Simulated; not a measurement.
A geometry relaxed with r2SCAN-D4/def2-TZVP, charge 0, multiplicity 1:

```xyz
5

Ge     0.0000     0.0001     0.0000
H     -0.8310    -0.7144    -1.0674
H      0.1064     1.4864    -0.3467
H      1.4005    -0.6135     0.0508
H     -0.6758    -0.1586     1.3633
```

### Question
Write the SMILES and the bond lengths and angles.

### Answer
`[GeH4]`
Bonded distances (Å): Ge1–H2 1.530, Ge1–H3 1.530, Ge1–H4 1.530, Ge1–H5 1.530. Angles (°): H2–Ge1–H3 109.5, H2–Ge1–H4 109.5, H2–Ge1–H5 109.5, H3–Ge1–H4 109.5, H3–Ge1–H5 109.5, H4–Ge1–H5 109.5.
